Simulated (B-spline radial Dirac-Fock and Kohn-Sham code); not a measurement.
## Elastic scattering of 300 keV electrons by atomic roentgenium

Level of theory: relativistic (Dirac) partial waves in the static field of the Dirac-Fock atom with Furness-McCarthy exchange, without polarisation or absorption potentials; a radial B-spline solver.

```csv
θ (°),dσ/dΩ (Å²/sr),Sherman function
0,393,0.000
1,39.0,0.000
2,5.84,0.000
3,1.64,0.000
5,0.310,0.000
7,0.0995,0.000
10,0.0293,0.000
15,0.00677,0.001
20,0.00233,0.006
25,0.00100,0.018
30,0.000502,0.038
40,0.000181,0.078
50,9.41e-05,0.080
60,6.15e-05,0.022
70,4.52e-05,-0.076
80,3.52e-05,-0.195
90,2.81e-05,-0.321
100,2.27e-05,-0.447
110,1.85e-05,-0.564
120,1.52e-05,-0.662
130,1.25e-05,-0.726
140,1.05e-05,-0.738
150,8.93e-06,-0.677
160,7.88e-06,-0.527
170,7.26e-06,-0.291
180,7.06e-06,0.000
```

The total elastic cross section is 0.188 Å², the first transport cross section 0.000537 Å² and the second, weighted with (3/2) sin²θ, 0.00115 Å². The mean deflection is ⟨1 − cos θ⟩ = 0.00285, and 0.053 % of the collisions scatter beyond 90°.

Values without a named source are computed, but for edge energies of neutral atoms, which are taken from tables.
